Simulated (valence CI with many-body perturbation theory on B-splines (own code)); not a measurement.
# Forbidden lines of Ts XLVII

Calculated by configuration interaction combined with many-body perturbation theory (CI+MBPT): three valence electrons over a frozen Dirac-Fock core [Xe] 4f14, a basis of 9 s, 9 p, 10 d, 8 f, 5 g, 3 h, 1 i functions for each j, with the one-electron correlation potential Σ1, the two-electron term Σ2, the three-electron term Σ3, Breit, model QED; selected CI, second order for the rest (own B-spline code, finite nucleus).

No measured spectrum was set against this ion. As an estimate, large intervals hold to a few tenths of a per cent, small ones and those within an open d or f shell to about a per cent. The list stops below the first excitations out of the core. Only levels of the ground parity were solved; by the run's estimate the other parity begins above the list, which can be wrong where configurations are misplaced. The start configuration was taken from a lighter ion of the sequence.

Lines 1 to 37 of 37 in falling wavelength, among levels below 1181600 cm⁻¹, chosen from the decays that carry over 1 % of a level's rate. Wavelengths and rates use the calculated energies. Electric multipoles are in the length gauge, E1 and E2 with the static RPA response of the core. Weak lines are less certain than strong ones. Lines between different terms over intervals too small for the method are left out, as are lines whose strength nearly cancels. The highest levels of a list are the least certain. Branching is blank where the lifetime is uncertain.

Levels are named by their leading jj configuration (3d3/2^4 stands for four electrons in 3d with j = 3/2), which in mixed levels can hold well under half, so a name can repeat and another be missing. Letters in brackets count levels of one name in rising energy.

| λ vac (Å) | Upper | Lower | Type | A (s⁻¹) | Branch % |
| --- | --- | --- | --- | --- | --- |
| 3305 | (5d3/2^2 5d5/2) J=9/2 | (5d3/2^2 5d5/2) J=5/2 [a] | E2 | 1.11e-04 |  |
| 3185 | (5d3/2^2 5d5/2) J=7/2 | (5d3/2^2 5d5/2) J=5/2 [a] | M1 | 2.92e+02 | 5.2 |
| 1190 | (5d3/2^2 5d5/2) J=5/2 [b] | (5d3/2^2 5d5/2) J=3/2 | M1 | 1.03e+03 | 1.1 |
| 279.4 | (5d3/2 5d5/2^2) J=3/2 [a] | (5d3/2^2 5d5/2) J=5/2 [b] | M1 | 8.10e+04 | 3.2 |
| 272.6 | (5d3/2 5d5/2^2) J=5/2 [a] | (5d3/2^2 5d5/2) J=5/2 [b] | M1 | 3.93e+05 | 25.8 |
| 252.5 | (5d3/2 5d5/2^2) J=7/2 [b] | (5d3/2^2 5d5/2) J=5/2 [b] | M1 | 1.25e+05 | 18.4 |
| 251.7 | (5d3/2 5d5/2^2) J=5/2 [b] | (5d3/2^2 5d5/2) J=5/2 [b] | M1 | 4.34e+05 | 50.0 |
| 251.0 | (5d3/2 5d5/2^2) J=7/2 [a] | (5d3/2^2 5d5/2) J=7/2 | M1 | 4.52e+05 | 19.1 |
| 246.9 | (5d3/2^2 5d5/2) J=5/2 [a] | (5d3/2^3) J=3/2 | M1 | 1.41e+06 | 100.0 |
| 241.2 | (5d3/2 5d5/2^2) J=9/2 | (5d3/2^2 5d5/2) J=7/2 | M1 | 5.08e+05 | 36.1 |
| 240.6 | (5d3/2 5d5/2^2) J=9/2 | (5d3/2^2 5d5/2) J=9/2 | M1 | 8.92e+05 | 63.4 |
| 238.5 | (5d3/2^2 5d5/2) J=3/2 | (5d3/2^3) J=3/2 | M1 | 1.09e+06 | 99.7 |
| 234.8 | (5d3/2 5d5/2^2) J=3/2 [a] | (5d3/2^2 5d5/2) J=1/2 | M1 | 2.71e+05 | 10.6 |
| 232.7 | (5d3/2 5d5/2^2) J=7/2 [a] | (5d3/2^2 5d5/2) J=5/2 [a] | M1 | 1.91e+06 | 80.5 |
| 230.6 | (5d3/2 5d5/2^2) J=5/2 [a] | (5d3/2^2 5d5/2) J=7/2 | M1 | 4.90e+04 | 3.2 |
| 230.2 | (5d3/2 5d5/2^2) J=1/2 | (5d3/2^2 5d5/2) J=1/2 | M1 | 1.62e+06 | 92.6 |
| 229.7 | (5d3/2^2 5d5/2) J=1/2 | (5d3/2^3) J=3/2 | M1 | 4.02e+05 | 96.7 |
| 229.7 | (5d3/2^2 5d5/2) J=1/2 | (5d3/2^3) J=3/2 | E2 | 1.35e+04 | 3.3 |
| 229.2 | (5d3/2^2 5d5/2) J=7/2 | (5d3/2^3) J=3/2 | E2 | 5.34e+03 | 94.8 |
| 226.3 | (5d3/2 5d5/2^2) J=3/2 [a] | (5d3/2^2 5d5/2) J=3/2 | M1 | 1.54e+06 | 60.5 |
| 226.1 | (5d3/2 5d5/2^2) J=11/2 | (5d3/2^2 5d5/2) J=9/2 | M1 | 5.27e+05 | 99.0 |
| 222.0 | (5d3/2 5d5/2^2) J=1/2 | (5d3/2^2 5d5/2) J=3/2 | M1 | 1.09e+05 | 6.2 |
| 221.8 | (5d3/2 5d5/2^2) J=5/2 [a] | (5d3/2^2 5d5/2) J=3/2 | M1 | 9.16e+05 | 60.2 |
| 220.5 | (5d3/2 5d5/2^2) J=3/2 [b] | (5d3/2^2 5d5/2) J=5/2 [b] | M1 | 7.97e+05 | 71.0 |
| 219.2 | (5d3/2 5d5/2^2) J=3/2 [a] | (5d3/2^2 5d5/2) J=5/2 [a] | M1 | 6.45e+05 | 25.3 |
| 216.0 | (5d3/2 5d5/2^2) J=7/2 [b] | (5d3/2^2 5d5/2) J=7/2 | M1 | 2.89e+05 | 42.6 |
| 215.4 | (5d3/2 5d5/2^2) J=7/2 [b] | (5d3/2^2 5d5/2) J=9/2 | M1 | 2.14e+05 | 31.6 |
| 215.4 | (5d3/2 5d5/2^2) J=5/2 [b] | (5d3/2^2 5d5/2) J=7/2 | M1 | 3.88e+05 | 44.7 |
| 215.0 | (5d3/2 5d5/2^2) J=5/2 [a] | (5d3/2^2 5d5/2) J=5/2 [a] | M1 | 1.52e+05 | 10.0 |
| 202.3 | (5d3/2 5d5/2^2) J=7/2 [b] | (5d3/2^2 5d5/2) J=5/2 [a] | M1 | 3.43e+04 | 5.1 |
| 201.8 | (5d3/2 5d5/2^2) J=5/2 [b] | (5d3/2^2 5d5/2) J=5/2 [a] | M1 | 3.24e+04 | 3.7 |
| 198.7 | (5d3/2^2 5d5/2) J=5/2 [b] | (5d3/2^3) J=3/2 | M1 | 8.87e+04 | 92.1 |
| 198.7 | (5d3/2^2 5d5/2) J=5/2 [b] | (5d3/2^3) J=3/2 | E2 | 5.77e+03 | 6.0 |
| 192.1 | (5d3/2 5d5/2^2) J=3/2 [b] | (5d3/2^2 5d5/2) J=7/2 | E2 | 1.36e+04 | 1.2 |
| 191.7 | (5d3/2 5d5/2^2) J=3/2 [b] | (5d3/2^2 5d5/2) J=1/2 | M1 | 1.59e+04 | 1.4 |
| 186.0 | (5d3/2 5d5/2^2) J=3/2 [b] | (5d3/2^2 5d5/2) J=3/2 | M1 | 9.74e+04 | 8.7 |
| 181.2 | (5d3/2 5d5/2^2) J=3/2 [b] | (5d3/2^2 5d5/2) J=5/2 [a] | M1 | 1.85e+05 | 16.5 |

The calculation behind this needed 73 s of wall time on one thread of Arm Neoverse V1. The host was shared with other jobs.
